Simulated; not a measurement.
Results of a calculation; reference values are marked as such.
Correlation energies from several functionals, in hartree. Species: Ge3+ [Ar] 3d10 4s1; Fr [Rn] 7s1; Rn [Rn]; Cd2+ [Kr] 4d10. Level of theory: non-relativistic Kohn-Sham, r2SCAN, spin-polarised, spherical densities, point nucleus; meta-GGA in the generalised Kohn-Sham scheme (a radial shooting solver on a logarithmic mesh with Libxc functionals). Every spin shell is full or empty, so the densities are truly spherical. Functionals are evaluated on that one density, not self-consistently.

functional     Ge3+       Fr       Rn     Cd2+
PW92        -2.7121  -9.0772  -8.9915  -4.4738
VWN5        -2.7252  -9.1130  -9.0270  -4.4937
Wigner      -1.5359  -4.6658  -4.6461  -2.4783
LYP         -1.4363  -4.7025  -4.6678  -2.3670
P86         -1.6181  -6.0379  -5.9846  -2.8181
PW91        -1.5537  -5.7571  -5.7083  -2.6951
AM05        -2.5040  -8.5635  -8.4812  -4.1684
TPSS        -1.4294  -5.3660  -5.3234  -2.4964
revTPSS     -1.4488  -5.4116  -5.3689  -2.5244

Cost: 4 timed runs behind this took 0.15 to 0.3 s of wall time each, on one thread (processor not recorded).
